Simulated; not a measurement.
All-electron atom: H in 1s1. Method: scalar-relativistic Kohn-Sham, r2SCAN, spin-unpolarised, spherical densities, finite nucleus; meta-GGA in the generalised Kohn-Sham scheme; Gaussian nuclear charge, rms radius 0.8783 fm; without spin polarisation the odd electron is poorly described; computed with a radial shooting solver on a logarithmic mesh with Libxc functionals.

Normalised radial functions P(r) = r R(r), r in bohr:

r            1s
0.06877  0.1212
0.08006  0.1395
0.0932   0.1603
0.1094   0.1851
0.1273   0.2116
0.1482   0.2413
0.1726   0.2741
0.2025   0.3122
0.2358   0.3515
0.2745   0.3937
0.3221   0.4405
0.3749   0.4864
0.4365   0.5326
0.5122   0.5797
0.5963   0.6209
0.6942   0.6565
0.8082   0.6836
0.9484   0.7001
1.104    0.7017
1.285    0.6875
1.508    0.6541
1.756    0.6049
2.044    0.5404
2.399    0.4596
2.793    0.3756
3.251    0.2909
3.785    0.2117
4.442    0.1401
5.171    0.0870
6.02     0.0492

1s: eigenvalue -6.650 eV, 0 radial nodes, <r> = 1.63 bohr, 90 % of the charge inside 2.94 bohr.

Run time: the run behind this took 0.08 s of wall time on one thread (processor not recorded).
